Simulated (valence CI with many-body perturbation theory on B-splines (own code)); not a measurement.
**Energy levels of Cm13+**

Computed by relativistic CI+MBPT: five valence electrons over a frozen Dirac-Fock core [Xe] 4f14 5d10, radial functions for each j: 7 s, 7 p, 7 d, 7 f, 4 g, 2 h, with the one-electron correlation potential Σ1, the two-electron term Σ2, the three-electron term Σ3, Breit, model QED; selected CI, second order for the rest, scaled by the run's own slope (own B-spline code, finite nucleus).

No measured levels were compared; by estimate terms of the open shell hold to a few per cent of their energy, and close levels can change places; configurations with another count of f electrons can be misplaced by thousands of cm⁻¹. Among the levels kept, up to 1600 cm⁻¹ of a level comes from second order outside the variational space, and about a tenth of that is noise between levels of different J, which matters for small intervals.

Levels 46 to 90 of 217, with energies above the lowest level, (5f5/2 6s^2 6p1/2^2) J=5/2. "Leading %" is the weight of the configuration and term that name the level; weights of strongly mixed levels are sums over their largest components and can fall short. In the jj column 3d3/2^4 stands for four electrons in 3d with j = 3/2. Lifetimes count E1, E2, E3, M1 and M2 decay at the calculated energies, and are blank where another channel may lead or the interval is too uncertain; long ones can be off by a factor of two.

```
No.  Configuration  Term     J  E (eV)  Leading %  Lifetime     Second component                     Leading jj
 46        5f3.6s2   4F°   5/2  22.906         53    332 μs     23 % 5f3.6s2 4G°            5f5/2^3 6s^2 (43 %)
 47        5f3.6s2   2H°   9/2  22.963         33    478 μs     31 % 5f3.6s2 2G°      5f5/2^2 5f7/2 6s^2 (73 %)
 48        5f3.6s2   4S°   3/2  23.232         29    254 μs     21 % 5f3.6s2 2P°      5f5/2^2 5f7/2 6s^2 (55 %)
 49        5f3.6s2   4G°   5/2  23.486         61    400 μs     23 % 5f3.6s2 4F°      5f5/2^2 5f7/2 6s^2 (59 %)
 50        5f3.6s2   4I°  15/2  23.499         69               25 % 5f3.6s2 2K°      5f5/2 5f7/2^2 6s^2 (45 %)
 51        5f3.6s2   4F°   7/2  23.546         48    944 μs     38 % 5f3.6s2 2G°      5f5/2^2 5f7/2 6s^2 (86 %)
 52     5f.6s2.6p2   2F°   5/2  23.849         47   42.9 μs  24 % 5f.6s2.6p2 2D°  5f7/2 6s^2 6p1/2 6p3/2 (80 %)
 53        5f3.6s2   4G°   7/2  24.100         66    544 μs     22 % 5f3.6s2 4F°      5f5/2^2 5f7/2 6s^2 (78 %)
 54        5f3.6s2   4S°   3/2  24.238         41    137 μs  23 % 5f.6s2.6p2 2P°  5f7/2 6s^2 6p1/2 6p3/2 (44 %)
 55        5f3.6s2   4F°   9/2  24.597         61    603 μs     21 % 5f3.6s2 2H°      5f5/2 5f7/2^2 6s^2 (74 %)
 56        5f3.6s2   2K°  13/2  24.604         83               10 % 5f3.6s2 4I°      5f5/2^2 5f7/2 6s^2 (49 %)
 57        5f3.6s2   2P°   1/2  24.922         47    372 μs     43 % 5f3.6s2 4D°      5f5/2^2 5f7/2 6s^2 (85 %)
 58        5f3.6s2   2D°   3/2  24.946         28    338 μs     22 % 5f3.6s2 4D°      5f5/2 5f7/2^2 6s^2 (37 %)
 59        5f3.6s2   2H°  11/2  24.957         59    408 μs     17 % 5f3.6s2 4G°      5f5/2 5f7/2^2 6s^2 (58 %)
 60        5f3.6s2   2G°   7/2  25.089         50    737 μs     26 % 5f3.6s2 4F°      5f5/2 5f7/2^2 6s^2 (86 %)
 61        5f3.6s2   4G°   9/2  25.161         79               15 % 5f3.6s2 2H°      5f5/2 5f7/2^2 6s^2 (72 %)
 62        5f3.6s2   2L°  15/2  25.228         49               26 % 5f3.6s2 2K°      5f5/2^2 5f7/2 6s^2 (56 %)
 63        5f3.6s2   2D°   5/2  25.444         42    386 μs     33 % 5f3.6s2 4D°      5f5/2^2 5f7/2 6s^2 (65 %)
 64        5f3.6s2   2H°  11/2  25.719         52               33 % 5f3.6s2 2I°      5f5/2^2 5f7/2 6s^2 (63 %)
 65        5f3.6s2   4D°   3/2  25.953         40    425 μs     32 % 5f3.6s2 2D°      5f5/2^2 5f7/2 6s^2 (45 %)
 66        5f3.6s2   2D°   5/2  26.097         63    374 μs     20 % 5f3.6s2 4D°      5f5/2 5f7/2^2 6s^2 (74 %)
 67        5f3.6s2   4G°  11/2  26.212         54               37 % 5f3.6s2 2I°      5f5/2 5f7/2^2 6s^2 (79 %)
 68        5f3.6s2   2H°   9/2  26.367         45    543 μs     29 % 5f3.6s2 2G°      5f5/2 5f7/2^2 6s^2 (41 %)
 69        5f3.6s2   4D°   1/2  26.602         52               42 % 5f3.6s2 2P°      5f5/2 5f7/2^2 6s^2 (87 %)
 70        5f3.6s2   2I°  13/2  26.764         90    562 μs      5 % 5f3.6s2 2K°      5f5/2 5f7/2^2 6s^2 (89 %)
 71        5f3.6s2   2D°   3/2  26.837         44    264 μs     25 % 5f3.6s2 2P°      5f5/2 5f7/2^2 6s^2 (57 %)
 72        5f3.6s2   4D°   7/2  26.905         87    562 μs      6 % 5f3.6s2 2F°      5f5/2 5f7/2^2 6s^2 (64 %)
 73        5f3.6s2   2K°  15/2  27.047         47               46 % 5f3.6s2 2L°            5f7/2^3 6s^2 (54 %)
 74        5f3.6s2   2L°  17/2  27.098         98                                     5f5/2 5f7/2^2 6s^2 (98 %)
 75        5f3.6s2   2H°   9/2  27.162         48    647 μs     34 % 5f3.6s2 2G°            5f7/2^3 6s^2 (56 %)
 76        5f3.6s2   2F°   5/2  27.553         44    425 μs     32 % 5f3.6s2 4D°      5f5/2 5f7/2^2 6s^2 (82 %)
 77        5f3.6s2   2D°   3/2  27.840         54    528 μs     20 % 5f3.6s2 2P°            5f7/2^3 6s^2 (69 %)
 78        5f3.6s2   2H°  11/2  28.109         64    531 μs     18 % 5f3.6s2 2I°            5f7/2^3 6s^2 (67 %)
 79        5f3.6s2   2F°   7/2  28.834         69    203 μs     12 % 5f3.6s2 2G°      5f5/2 5f7/2^2 6s^2 (57 %)
 80        5f3.6s2   2D°   5/2  28.940         50    382 μs     32 % 5f3.6s2 2F°            5f7/2^3 6s^2 (68 %)
 81     5f2.6s2.6p   2G°   7/2  29.263         33   24.2 μs  29 % 5f2.6s2.6p 4H°      5f5/2^2 6s^2 6p3/2 (86 %)
 82        5f3.6s2   2G°   9/2  29.267         79    198 μs      9 % 5f3.6s2 2H°      5f5/2 5f7/2^2 6s^2 (68 %)
 83        5f3.6s2   2G°   7/2  29.397         65    161 μs     21 % 5f3.6s2 2F°      5f5/2^2 5f7/2 6s^2 (41 %)
 84     5f2.6s2.6p   4H°   9/2  29.529         34   23.7 μs  24 % 5f2.6s2.6p 2H°      5f5/2^2 6s^2 6p3/2 (77 %)
 85     5f2.6s2.6p   4I°  11/2  30.203         35   22.0 μs  33 % 5f2.6s2.6p 4H°      5f5/2^2 6s^2 6p3/2 (61 %)
 86     5f2.6s2.6p   4G°   5/2  30.464         72   20.9 μs   9 % 5f2.6s2.6p 2F°      5f5/2^2 6s^2 6p3/2 (90 %)
 87     5f2.6s2.6p   4F°   3/2  30.467         31   20.5 μs  20 % 5f2.6s2.6p 4D°      5f5/2^2 6s^2 6p3/2 (82 %)
 88     5f2.6s2.6p   4D°   1/2  30.902         80   21.6 μs  12 % 5f2.6s2.6p 2P°      5f5/2^2 6s^2 6p3/2 (80 %)
 89     5f2.6s2.6p   2H°   9/2  31.082         35   22.6 μs  34 % 5f2.6s2.6p 4G°  5f5/2 5f7/2 6s^2 6p3/2 (94 %)
 90        6s2.6p3   4S°   3/2  31.105         39   14.8 μs     33 % 6s2.6p3 2D°      6s^2 6p1/2 6p3/2^2 (73 %)
```

Where two levels of one J and parity lie close, their mixing, g and order are uncertain.

Cost: the run behind this needed 20 min of wall time on one thread of Intel Xeon at 2.3 GHz. The host was shared with other jobs.
